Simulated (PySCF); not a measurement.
**Atomic charges against the basis set**

Compound: C₂H₆B₂F₂.
Structure used (PBE0-D3(BJ)/def2-SVP), in Å, numbered top down from 1:
```xyz
12
C2H6B2F2 angstrom
C      1.597   -0.180    0.624
B      0.614   -0.110   -0.585
C     -0.736    0.687   -0.520
B     -1.787   -0.304    0.061
F     -1.932   -0.478    1.365
F     -2.556   -1.051   -0.710
H      2.350    0.611    0.425
H      2.166   -1.120    0.682
H      1.145    0.050    1.600
H      0.895   -0.681   -1.619
H     -0.656    1.526    0.190
H     -1.067    1.018   -1.515
```

PBE0 throughout (PySCF), one geometry, spherical d and f functions. The structure is a single PBE0-D3(BJ)/def2-SVP conformer in the gas phase; no vibrational or solvent corrections. Atoms taken as equivalent share a column and are averaged. The first 7 of 8 kinds of atom are listed.

Mulliken charges (e):

| basis | functions | C1 | B2 | C3 | B4 | F5/F6 | H7/H8/H9 | H10 |
| --- | --- | --- | --- | --- | --- | --- | --- | --- |
| pcSseg-0 | 66 | -1.044 | +0.586 | -1.251 | +0.966 | -0.309 | +0.250 | +0.063 |
| 6-31G* | 96 | -0.694 | +0.265 | -0.699 | +0.669 | -0.255 | +0.190 | -0.001 |
| cc-pVDZ | 114 | -0.125 | -0.067 | -0.139 | +0.230 | -0.095 | +0.058 | +0.001 |
| def2-SVP | 114 | -0.163 | -0.022 | -0.201 | +0.230 | -0.103 | +0.067 | +0.001 |
| aug-cc-pVDZ | 192 | +0.524 | -0.333 | +0.629 | +1.056 | -0.408 | -0.247 | +0.599 |
| 6-311+G(2d,p) | 198 | -0.674 | +0.331 | -0.708 | +0.848 | -0.319 | +0.168 | +0.004 |
| def2-TZVP | 222 | -0.437 | +0.031 | -0.316 | +0.465 | -0.232 | +0.143 | +0.022 |
| cc-pVTZ | 264 | -0.354 | +0.056 | -0.274 | +0.394 | -0.187 | +0.110 | +0.006 |
| IGLO-III | 270 | -0.517 | +0.290 | -0.537 | +0.826 | -0.344 | +0.130 | -0.035 |

IAO charges (e):

| basis | functions | C1 | B2 | C3 | B4 | F5/F6 | H7/H8/H9 | H10 |
| --- | --- | --- | --- | --- | --- | --- | --- | --- |
| pcSseg-0 | 66 | -0.576 | +0.198 | -0.595 | +0.691 | -0.289 | +0.164 | +0.006 |
| 6-31G* | 96 | -0.569 | +0.219 | -0.596 | +0.753 | -0.313 | +0.158 | -0.003 |
| cc-pVDZ | 114 | -0.569 | +0.211 | -0.594 | +0.741 | -0.309 | +0.159 | +0.001 |
| def2-SVP | 114 | -0.559 | +0.212 | -0.590 | +0.740 | -0.308 | +0.157 | -0.002 |
| aug-cc-pVDZ | 192 | -0.582 | +0.215 | -0.604 | +0.754 | -0.317 | +0.164 | +0.002 |
| 6-311+G(2d,p) | 198 | -0.586 | +0.216 | -0.608 | +0.761 | -0.320 | +0.165 | +0.002 |
| def2-TZVP | 222 | -0.586 | +0.215 | -0.609 | +0.769 | -0.322 | +0.165 | +0.002 |
| cc-pVTZ | 264 | -0.586 | +0.215 | -0.609 | +0.767 | -0.321 | +0.165 | +0.002 |
| IGLO-III | 270 | -0.587 | +0.216 | -0.609 | +0.766 | -0.322 | +0.165 | +0.003 |

Hirshfeld charges (e):

```
        basis  functions      C1      B2      C3      B4   F5/F6  H7/H8/H9     H10
     pcSseg-0         66  -0.178  +0.177  -0.206  +0.302  -0.135    +0.047  -0.065
       6-31G*         96  -0.172  +0.168  -0.195  +0.292  -0.132    +0.045  -0.067
      cc-pVDZ        114  -0.184  +0.174  -0.214  +0.288  -0.125    +0.048  -0.066
     def2-SVP        114  -0.188  +0.176  -0.218  +0.301  -0.131    +0.049  -0.066
  aug-cc-pVDZ        192  -0.197  +0.177  -0.224  +0.317  -0.139    +0.051  -0.059
6-311+G(2d,p)        198  -0.189  +0.177  -0.218  +0.325  -0.146    +0.049  -0.060
    def2-TZVP        222  -0.192  +0.175  -0.218  +0.320  -0.142    +0.050  -0.060
      cc-pVTZ        264  -0.193  +0.175  -0.219  +0.317  -0.139    +0.050  -0.061
     IGLO-III        270  -0.197  +0.176  -0.222  +0.324  -0.143    +0.050  -0.059
```

Some averages cover members that differ in this geometry, most widely: H7/H8/H9, Mulliken in aug-cc-pVDZ -0.311 to -0.172; F5/F6, Mulliken in aug-cc-pVDZ -0.427 to -0.388; H7/H8/H9, IAO in pcSseg-0 +0.151 to +0.180; H7/H8/H9, IAO in def2-SVP +0.143 to +0.172 e.

Task: Which scheme is steadiest as the basis changes?

Result: Largest range over the bases for any column: Hirshfeld 0.04 e, IAO 0.08 e, Mulliken 1.88 e. Hirshfeld charges move least and Mulliken charges most, counted in e.

Task: How much do the charges still move between the two largest bases, cc-pVTZ and IGLO-III?

Result: At most, over all atoms: Mulliken 0.432 e, IAO 0.001 e, Hirshfeld 0.007 e.

Task: What do the same runs give for the total energy, the frontier levels and the dipole moment?

Result: 
```json
{"basis": "pcSseg-0", "energy (Eh)": "-328.2546", "HOMO (eV)": "-9.15", "LUMO (eV)": "-1.43", "μ (D)": "1.94"}
{"basis": "6-31G*", "energy (Eh)": "-328.9722", "HOMO (eV)": "-8.76", "LUMO (eV)": "-0.99", "μ (D)": "1.60"}
{"basis": "cc-pVDZ", "energy (Eh)": "-328.9948", "HOMO (eV)": "-8.84", "LUMO (eV)": "-1.19", "μ (D)": "1.70"}
{"basis": "def2-SVP", "energy (Eh)": "-328.7381", "HOMO (eV)": "-8.90", "LUMO (eV)": "-1.24", "μ (D)": "1.73"}
{"basis": "aug-cc-pVDZ", "energy (Eh)": "-329.0148", "HOMO (eV)": "-8.96", "LUMO (eV)": "-1.37", "μ (D)": "1.78"}
{"basis": "6-311+G(2d,p)", "energy (Eh)": "-329.0874", "HOMO (eV)": "-9.01", "LUMO (eV)": "-1.39", "μ (D)": "1.83"}
{"basis": "def2-TZVP", "energy (Eh)": "-329.1180", "HOMO (eV)": "-8.98", "LUMO (eV)": "-1.34", "μ (D)": "1.78"}
{"basis": "cc-pVTZ", "energy (Eh)": "-329.1054", "HOMO (eV)": "-8.96", "LUMO (eV)": "-1.32", "μ (D)": "1.74"}
{"basis": "IGLO-III", "energy (Eh)": "-329.1269", "HOMO (eV)": "-9.00", "LUMO (eV)": "-1.36", "μ (D)": "1.78"}
```

The dipole is fixed by the density alone, so its range of 0.34 D shows that the density itself changes with the basis, not only its division among atoms.

Timing: 9 timed runs behind this (inputs of 12 atoms) needed 4.9 to 34 s of wall time each (median 22 s), on one thread of Arm Neoverse V1. Among them: PBE0/pcSseg-0 NMR shielding, 4.9 s; PBE0/def2-SVP NMR shielding, 8.6 s; PBE0/cc-pVDZ NMR shielding, 9.1 s; PBE0/aug-cc-pVDZ NMR shielding, 22 s; PBE0/def2-TZVP NMR shielding, 26 s; PBE0/cc-pVTZ NMR shielding, 34 s. Each time covers all that its run computed. The hosts were shared, so the times are rough.
